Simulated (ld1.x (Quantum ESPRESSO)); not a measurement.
promethium: variants of one PAW potential

Base potential:

```
Element                 : promethium
Generator               : ld1.x (Quantum ESPRESSO) 7.5
Type                    : PAW
Functional              : PBE
Relativity              : non-relativistic
Frozen core             : [Kr] 4d10 4f4
Valence charge          : 11
Reference configuration : 5s2 5p6 5d1 6s2 6p0
Partial waves           : 5s (bound): rcut 2.15, rcutus 2.45 bohr; 6s (bound): rcut 2.15, rcutus 2.45 bohr; 5p (bound): rcut 2.20, rcutus 2.95 bohr; 6p (bound, empty): rcut 2.20, rcutus 2.95 bohr; 5d (bound): rcut 3.65, rcutus 4.00 bohr; 5d channel at 1.1 Ry: rcut 3.65, rcutus 4.00 bohr
Local potential         : all-electron potential smoothed inside 1.85 bohr (lloc = -1)
Core correction         : Bessel-smoothed model core inside 1.20 bohr
Augmentation charge     : BG, radius 1.80 bohr
```

All-electron outer shells of the reference configuration (PBE, non-relativistic, ld1.x):

```tsv
shell	level (eV)	outermost node (bohr)	outermost maximum (bohr)
4d	-132.55	0.29	0.60
5s	-40.53	0.74	1.35
5p	-24.89	0.77	1.48
4f	-11.38	–	0.62
6s	-3.65	1.80	3.77
5d	-3.54	0.85	1.99
6p	-1.44	2.07	4.78
```

Cutoffs, loose and tight: the cutoffs (Ry, on a coarse ladder) from which the occupation-weighted sum of valence levels, in a spherical-Bessel basis at the reference potential, stays within 10 and 1 mRy of its value at 400 Ry. They do not see the model core or the augmentation charge, which bear on the density cutoff. Test errors are all-electron minus pseudo excitation energies from the reference, over the configurations 5s2 5p6 5d1 6s1 6p0; 5s2 5p6 5d1 6s0 6p0; 5s2 5p6 5d0 6s0 6p0; 5s2 5p6 5d1 6s0 6p2; 5s1 5p6 5d1 6s2 6p0; 5s2 5p6 5d1 6s1.5 6p0; 5s2 5p6 5d1 6s0 6p1. A dash means not determined; rows that change the core or the reference have their own tests.

Cutoffs are not given where the Bessel-basis levels miss the radial ones by over 6 mRy, ghosts where they miss by over 20 mRy; a channel whose overlap is not positive is not tested.

A file whose overlap is not positive is unfit for use, and its test errors describe a broken file.

```tsv
change	outcome	cutoff, loose	cutoff, tight	bound ghosts	largest test error (meV)
base	generated, overlap not positive	–	–	not determined (overlap not positive)	test run stopped at test 1 of 7 (negative rho)
waves 5d (bound): rcut 2.58, rcutus 2.74 bohr; 5d channel at 1.1 Ry: rcut 2.58, rcutus 2.74 bohr	generated, overlap not positive	–	–	not determined (overlap not positive)	test run stopped at test 1 of 7 (negative rho)
local potential all-electron potential smoothed inside 3.40 bohr (lloc = -1)	generated	12 Ry	18 Ry	none	test run stopped at test 1 of 7 (negative rho)
waves 5s (bound): rcut 2.15, rcutus 3.04 bohr; 6s (bound): rcut 2.15, rcutus 3.04 bohr	generated, overlap not positive	–	–	not determined (overlap not positive)	test run stopped at test 1 of 7 (negative rho)
core correction Bessel-smoothed model core inside 2.10 bohr	generated, overlap not positive	–	–	not determined (overlap not positive)	test run stopped at test 1 of 7 (negative rho)
wave 5d channel at 1.1 Ry: rcut 3.65, rcutus 4.00 bohr becomes 5d channel at 3.7 Ry: rcut 3.65, rcutus 4.00 bohr	generated, overlap not positive	–	–	not determined (overlap not positive)	test run stopped at test 1 of 7 (negative rho)
local potential all-electron potential smoothed inside 3.44 bohr (lloc = -1)	generated	12 Ry	18 Ry	none	test run stopped at test 1 of 7 (negative rho)
waves 5p (bound): rcut 2.08, rcutus 2.20 bohr; 6p (bound): rcut 2.08, rcutus 2.20 bohr	failed: new_paw_hamiltonian: negative rho	–	–	–	–
augmentation PSQ, inside the norm-conserving radii	failed: new_paw_hamiltonian: negative rho	–	–	–	–
type ultrasoft; local potential all-electron potential smoothed inside 2.30 bohr (lloc = -1); augmentation PSQ, radius 1.90 bohr	failed: chargeps: negative rho	–	–	–	–
scalar-relativistic	generated, overlap not positive	–	–	not determined (overlap not positive)	test run stopped at test 1 of 7 (negative rho)
```

Run times: 11 timed runs behind this (3 unconverged or failed) lasted 0.14 to 1.4 s of wall time each (median 1.1 s), on one thread (processor not recorded).
